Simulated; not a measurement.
An input meant for cis-NiH2(NCMe)2 (C4H8N2Ni) (charge 0, triplet).

```yaml
crystal:
  periodic: [false, false, false]
  atoms:
    - {symbol: C, position_ang: [-1.729418, 1.591461, -0.005847]}
    - {symbol: C, position_ang: [-3.156953, 1.839896, -0.007911]}
    - {symbol: C, position_ang: [1.598346, -1.722676, 0.006251]}
    - {symbol: C, position_ang: [1.853253, -3.149062, 0.010123]}
    - {symbol: N, position_ang: [-0.583109, 1.425122, -0.004220]}
    - {symbol: N, position_ang: [1.427018, -0.577105, 0.003136]}
    - {symbol: Ni, position_ang: [1.248810, 1.254117, -0.002372]}
    - {symbol: H, position_ang: [2.680381, 1.510834, -0.002405]}
    - {symbol: H, position_ang: [1.500203, 2.686625, -0.006563]}
    - {symbol: H, position_ang: [-3.355190, 2.921063, -0.059207]}
    - {symbol: H, position_ang: [-3.616369, 1.442020, 0.909143]}
    - {symbol: H, position_ang: [-3.629920, 1.354552, -0.874535]}
    - {symbol: H, position_ang: [2.934705, -3.342672, -0.051811]}
    - {symbol: H, position_ang: [1.360590, -3.629630, -0.848141]}
    - {symbol: H, position_ang: [1.467653, -3.604544, 0.934359]}
basis:
  gaussian: {orbitals: cc-pVDZ, fitting: {mean_field: cc-pVTZ-jkfit}}
magnetization: {spin_polarized: true, initial_magnetization: 2}
hamiltonian: {xc: {name: B3LYP-D3}}
```

```sh
$ dft run in.yaml --threads 4 --pin off --events-out ev --progress --plain --max-ram 4787MiB
```

It prints (some lines left out):

```
Error: YAML parse error: error: line 22 column 19: hamiltonian.xc: no functional is named "B3LYP-D3"; the names, which are not case-sensitive, are SVWN5, SPW92, PBE, PBE0, PBEsol, revPBE, revPBE0, RPBE, rPW86-PBE, HSE06, wPBEh, LC-wPBE, HISS, HF, BLYP, B3LYP, B3LYP5, BHLYP, CAM-B3LYP, r2SCAN, r2SCANh, r2SCAN0, r2SCAN50, B97, wB97, wB97X, wB97X-V, B97M-V, wB97M-V, B2PLYP, B2GP-PLYP, PBE0-DH, PBE-QIDH
20 |   gaussian: {orbitals: cc-pVDZ, fitting: {mean_field: cc-pVTZ-jkfit}}
21 | magnetization: {spin_polarized: true, initial_magnetization: 2}
22 | hamiltonian: {xc: {name: B3LYP-D3}}
```

In this input the method's name isn't one that the program takes here. The input was rejected before any iteration.

The calculation behind this (15 atoms in its input) lasted 0.05 s of wall time on 4 threads of Arm Neoverse V1. The host was shared, so the time is rough. The program was a development build.
